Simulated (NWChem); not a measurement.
System: CH3BO; SMILES of its parts B.[C-]#[O+]

Here is an NWChem input.

```
start job
memory heap 200 mb stack 900 mb global 1100 mb
geometry units angstroms
  B     -1.330599    -0.119529    -0.414635
  H     -1.930934    -0.550474     0.514276
  H     -1.684353     0.972537    -0.716333
  H     -1.325630    -0.866029    -1.337425
  O      1.157218     0.104021     0.360502
  C      0.070794     0.006254     0.022240
end
basis spherical
  * library def2-svp
end
dft
  xc pbe0
  iterations 150
end
driver
  maxiter 120
end
task dft optimize
task dft freq
```

Output (shortened):

```
             Northwest Computational Chemistry Package (NWChem) 7.3.0
             --------------------------------------------------------

 C3  symmetry detected

                             Geometry "geometry" -> ""
                             -------------------------

 Output coordinates in angstroms (scale by  1.889725989 to convert to a.u.)

  No.       Tag          Charge          X              Y              Z
 ---- ---------------- ---------- -------------- -------------- --------------
    1 B                    5.0000     0.00000000     0.00000000    -1.30749022
    2 H                    1.0000    -0.24988814    -1.11167008    -1.64007005
    3 H                    1.0000    -0.83779046     0.77224452    -1.64007005
    4 H                    1.0000     1.08767860     0.33942556    -1.64007005
    5 O                    8.0000     0.00000000     0.00000000     1.30785783
    6 C                    6.0000     0.00000000    -0.00000000     0.16579977

 Effective nuclear repulsion energy (a.u.)      57.0809949887

      Symmetry information
      --------------------

 Group name             C3
 Group number              5
 Group order               3
 No. of unique centers     4

                                Z-matrix (autoz)
                                --------

 Units are Angstrom for bonds and degrees for angles

      Type          Name      I     J     K     L     M      Value
      ----------- --------  ----- ----- ----- ----- ----- ----------
    1 Stretch                  1     2                       1.18696
    2 Stretch                  1     3                       1.18696
    3 Stretch                  1     4                       1.18696
    4 Stretch                  1     6                       1.47329
    5 Stretch                  5     6                       1.14206
    6 Bend                     2     1     3               112.47223
    7 Bend                     2     1     4               112.47223
    8 Bend                     2     1     6               106.27188
    9 Bend                     3     1     4               112.47223
   10 Bend                     3     1     6               106.27188
   11 Bend                     4     1     6               106.27188
   12 Bend                     5     1     2               106.27188
   13 Bend                     5     1     3               106.27188
   14 Bend                     5     1     4               106.27188
   15 Torsion                  1     2     6     5        -180.00000
   16 Torsion                  1     3     6     5        -180.00000
   17 Torsion                  1     4     6     5         180.00000

                           NWChem Geometry Optimization
                           ----------------------------

 maximum gradient threshold         (gmax) =   0.000450
 rms gradient threshold             (grms) =   0.000300
 maximum cartesian step threshold   (xmax) =   0.001800
 rms cartesian step threshold       (xrms) =   0.001200
 fixed trust radius                (trust) =   0.300000
 source of zmatrix                         =   autoz

          -------------------
          Energy Minimization
          -------------------

 Using diagonal initial Hessian
 Scaling for Hessian diagonals: bonds = 1.00  angles = 0.25  torsions = 0.10

          --------
          Step   0

                                 NWChem DFT Module
                                 -----------------

 Summary of "ao basis" -> "ao basis" (spherical)
 ------------------------------------------------------------------------------
       Tag                 Description            Shells   Functions and Types
 ---------------- ------------------------------  ------  ---------------------
 B                          def2-svp                 6       14   3s2p1d
 H                          def2-svp                 3        5   2s1p
 O                          def2-svp                 6       14   3s2p1d
 C                          def2-svp                 6       14   3s2p1d

      Symmetry analysis of basis
      --------------------------

        a          23
        e+         17
        e-         17

  Rotation of axis

            General Information
            -------------------
          SCF calculation type: DFT
          Wavefunction type:  closed shell.
          No. of atoms     :     6
          No. of electrons :    22
           Alpha electrons :    11
            Beta electrons :    11
          Charge           :     0
          Spin multiplicity:     1
          Use of symmetry is: on ; symmetry adaption is: on
          Maximum number of iterations: 150
          AO basis - number of functions:    57
                     number of shells:    27
          Convergence on energy requested:  1.00D-06
          Convergence on density requested:  1.00D-05
          Convergence on gradient requested:  5.00D-04

              XC Information
              --------------
                         PBE0 Method XC Functional
                     Hartree-Fock (Exact) Exchange  0.250
          PerdewBurkeErnzerhof Exchange Functional  0.750
            Perdew 1991 LDA Correlation Functional  1.000 local
           PerdewBurkeErnz. Correlation Functional  1.000 non-local

             Grid Information
             ----------------
          Grid used for XC integration:  medium
          Radial quadrature: Mura-Knowles
          Angular quadrature: Lebedev.
          Tag              B.-S. Rad. Rad. Pts. Rad. Cut. Ang. Pts.
          ---              ---------- --------- --------- ---------
          B                   0.85       49           7.0       434
          H                   0.35       45           8.0       434
          O                   0.60       49           9.0       434
          C                   0.70       49           8.0       434
          Grid pruning is: on
          Number of quadrature shells:   192
          Spatial weights used:  Erf1

      Superposition of Atomic Density Guess
      -------------------------------------

 Sum of atomic energies:        -138.31779609

      Non-variational initial energy
      ------------------------------

 Total energy =    -139.695615
 1-e energy   =    -299.628518
 2-e energy   =     102.851908
 HOMO         =      -0.431241
 LUMO         =       0.003291

      Symmetry analysis of molecular orbitals - initial
      -------------------------------------------------

  Numbering of irreducible representations:

     1 a           2 e+          3 e-

  Orbital symmetries:

     1 a           2 a           3 a           4 a           5 a
     6 a           7 e+          8 e+          9 a          10 e+
    11 e+         12 e+         13 e+         14 a          15 a
    16 e+         17 e+         18 a          19 e+         20 e+
    21 a

   convergence    iter        energy       DeltaE   RMS-Dens  Diis-err
 ---------------- ----- ----------------- --------- --------- ---------
 d= 0,ls=0.0,diis     1   -139.6168451636 -1.97D+02  1.67D-02  5.59D-01
 d= 0,ls=0.0,diis     2   -139.5129064714  1.04D-01  1.04D-02  1.76D+00
 d= 0,ls=0.0,diis     3   -139.6827176044 -1.70D-01  2.95D-03  5.90D-02
 d= 0,ls=0.0,diis     4   -139.6877482962 -5.03D-03  1.12D-03  9.02D-03
 d= 0,ls=0.0,diis     5   -139.6890046132 -1.26D-03  1.55D-04  1.10D-04
  Resetting Diis
 d= 0,ls=0.0,diis     6   -139.6890254054 -2.08D-05  2.06D-05  1.50D-06
 d= 0,ls=0.0,diis     7   -139.6890256282 -2.23D-07  7.16D-06  1.06D-07

         Total DFT energy =     -139.689025628187
      One electron energy =     -301.026709881378
           Coulomb energy =      123.174289956305
    Exchange-Corr. energy =      -18.917600691835
 Nuclear repulsion energy =       57.080994988721

 Numeric. integr. density =       22.000001642754

                  Occupations of the irreducible representations
                  ----------------------------------------------

                     irrep           alpha         beta
                     --------     --------     --------
                     a                 7.0          7.0
                     e+                4.0          4.0
                     e-                0.0          0.0

                       DFT Final Molecular Orbital Analysis
                       ------------------------------------

 Vector    9  Occ=2.000000D+00  E=-4.166951D-01  Symmetry=a
              MO Center= -1.0D-12,  3.1D-13, -1.4D+00, r^2= 1.7D+00
   Bfn.  Coefficient  Atom+Function         Bfn.  Coefficient  Atom+Function
  ----- ------------  ---------------      ----- ------------  ---------------
     6      0.316231  1 B  pz                49      0.257325  6 C  pz
    45     -0.253423  6 C  s                  2      0.211715  1 B  s
    15      0.207818  2 H  s                 20      0.207818  3 H  s
    25      0.207818  4 H  s                 46     -0.171991  6 C  s
    35     -0.130085  5 O  pz                 1      0.119306  1 B  s

 Vector   10  Occ=2.000000D+00  E=-3.520134D-01  Symmetry=e+
              MO Center=  2.5D-02,  2.8D-01, -1.2D+00, r^2= 2.1D+00
   Bfn.  Coefficient  Atom+Function         Bfn.  Coefficient  Atom+Function
  ----- ------------  ---------------      ----- ------------  ---------------
     4      0.377355  1 B  px                20      0.305295  3 H  s
    25     -0.283294  4 H  s                 33      0.201041  5 O  px
    36      0.155563  5 O  px                21      0.149497  3 H  s
    26     -0.138723  4 H  s                  7     -0.128982  1 B  px
     5     -0.110869  1 B  py                47     -0.069042  6 C  px

[...]

      ----------------------
      Optimization converged
      ----------------------

  Step       Energy      Delta E   Gmax     Grms     Xrms     Xmax
  ---- ---------------- -------- -------- -------- -------- --------
@    5    -139.69163970 -4.0D-07  0.00013  0.00004  0.00056  0.00132
                                     ok       ok       ok       ok

                                Z-matrix (autoz)
                                --------

 Units are Angstrom for bonds and degrees for angles

      Type          Name      I     J     K     L     M      Value     Gradient
      ----------- --------  ----- ----- ----- ----- ----- ---------- ----------
    1 Stretch                  1     2                       1.22019   -0.00004
    2 Stretch                  1     3                       1.22019   -0.00004
    3 Stretch                  1     4                       1.22019   -0.00004
    4 Stretch                  1     6                       1.51928    0.00013
    5 Stretch                  5     6                       1.13192    0.00000
    6 Bend                     2     1     3               113.87288   -0.00001
    7 Bend                     2     1     4               113.87288   -0.00001
    8 Bend                     2     1     6               104.59865    0.00001
    9 Bend                     3     1     4               113.87288   -0.00001
   10 Bend                     3     1     6               104.59865    0.00001
   11 Bend                     4     1     6               104.59865    0.00001
   12 Bend                     5     1     2               104.59865    0.00001
   13 Bend                     5     1     3               104.59865    0.00001
   14 Bend                     5     1     4               104.59865    0.00001
   15 Torsion                  1     2     6     5         180.00000    0.00000
   16 Torsion                  1     3     6     5        -180.00000   -0.00000
   17 Torsion                  1     4     6     5        -180.00000    0.00000

                         Geometry "geometry" -> "geometry"
                         ---------------------------------

 Output coordinates in angstroms (scale by  1.889725989 to convert to a.u.)

  No.       Tag          Charge          X              Y              Z
 ---- ---------------- ---------- -------------- -------------- --------------
    1 B                    5.0000     0.00000000     0.00000000    -1.33364625
    2 H                    1.0000    -0.25896478    -1.15204904    -1.64119083
    3 H                    1.0000    -0.86822135     0.80029460    -1.64119083
    4 H                    1.0000     1.12718613     0.35175445    -1.64119083
    5 O                    8.0000    -0.00000000     0.00000000     1.31754561
    6 C                    6.0000     0.00000000     0.00000000     0.18563037

 Effective nuclear repulsion energy (a.u.)      56.5206988041

      Symmetry information
      --------------------

 Group name             C3
 Group number              5
 Group order               3
 No. of unique centers     4

                Final and change from initial internal coordinates
                --------------------------------------------------

                                Z-matrix (autoz)
                                --------

 Units are Angstrom for bonds and degrees for angles

[...]

 Rotational Constants
 --------------------
 A=   3.998930 cm-1  (  5.753439 K)
 B=   0.292192 cm-1  (  0.420390 K)
 C=   0.292192 cm-1  (  0.420390 K)

 Temperature                      =   298.15K
 frequency scaling parameter      =   1.0000

 Zero-Point correction to Energy  =   22.891 kcal/mol  (  0.036480 au)
 Thermal correction to Energy     =   25.420 kcal/mol  (  0.040509 au)
 Thermal correction to Enthalpy   =   26.012 kcal/mol  (  0.041453 au)

 Total Entropy                    =   59.838 cal/mol-K
   - Translational                =   37.118 cal/mol-K (mol. weight =  42.0277)
   - Rotational                   =   18.894 cal/mol-K (symmetry #  =        3)
   - Vibrational                  =    3.827 cal/mol-K

 Cv (constant volume heat capacity) =   12.269 cal/mol-K
   - Translational                  =    2.979 cal/mol-K
   - Rotational                     =    2.979 cal/mol-K
   - Vibrational                    =    6.310 cal/mol-K

[normal modes left out]

 ----------------------------------------------------------------------------
 Normal Eigenvalue ||           Projected Infra Red Intensities
  Mode   [cm**-1]  || [atomic units] [(debye/angs)**2] [(KM/mol)] [arbitrary]
 ------ ---------- || -------------- ----------------- ---------- -----------
    1       -0.000 ||    0.000001           0.000         0.001       0.000
    2       -0.000 ||    0.000774           0.018         0.755       0.211
    3       -0.000 ||    0.000146           0.003         0.142       0.040
    4       -0.000 ||    0.000997           0.023         0.972       0.271
    5        0.000 ||    0.000600           0.014         0.585       0.163
    6        0.000 ||    0.000834           0.019         0.813       0.227
    7      287.846 ||    0.005897           0.136         5.749       1.606
    8      287.853 ||    0.005897           0.136         5.749       1.606
    9      783.414 ||    0.031413           0.725        30.623       8.555
   10      793.267 ||    0.007125           0.164         6.946       1.940
   11      793.271 ||    0.007125           0.164         6.946       1.940
   12     1065.541 ||    0.000001           0.000         0.001       0.000
   13     1078.206 ||    0.000265           0.006         0.259       0.072
   14     1078.207 ||    0.000265           0.006         0.259       0.072
   15     2275.801 ||    0.527762          12.176       514.489     143.726
   16     2461.021 ||    0.000073           0.002         0.071       0.020
   17     2558.010 ||    0.035892           0.828        34.990       9.775
   18     2558.011 ||    0.035892           0.828        34.990       9.775
 ----------------------------------------------------------------------------
```

Level: PBE0/def2-SVP.
